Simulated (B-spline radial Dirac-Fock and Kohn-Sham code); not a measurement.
Photoelectron lines of Bk³⁺ at 100 eV

System: Bk³⁺, 1s2 2s2 2p6 3s2 3p6 3d10 4s2 4p6 4d10 4f14 5s2 5p6 5d10 5f7 6s2 6p6 6d1 (not the ground configuration).

The computed values come from a radial B-spline solver: Dirac-Hartree-Slater photoionisation with all multipoles and Dirac-Fock thresholds. The asymmetry parameter β is from the dipole term alone. Kinetic energies are from the vacuum level. Open shells are spread statistically over j, without multiplet splitting.

The last column is dσ/dΩ = σ/(4π) · [1 − (β/2) P₂(cos θ)] at θ = 90° from the beam of unpolarised light.

```
subshell  electrons  binding (eV)  kinetic (eV)  σ (kb)      β  dσ/dΩ (kb/sr)
   5f5/2          3         41.99         58.01    4560   0.41            401
   5f7/2          4         40.36         59.64       ?      ?              ?
      6s          2         95.43          4.57     115  -0.81           7.28
   6p1/2          2         69.67         30.33     485   1.77           55.7
   6p3/2          4         55.43         44.57     332   0.53           30.0
   6d3/2        0.4         29.06         70.94    27.8   1.79           3.21
   6d5/2        0.6         28.27         71.73    32.6   2.00           3.89
```

Question: What are σ and β for 5f7/2?

Answer: σ = 5700 kb, the largest of all subshells and 51 % of the total, and β = 0.44, which gives dσ/dΩ = 504 kb/sr.

At such low photon energies correlation between channels can change these cross sections by tens of per cent.
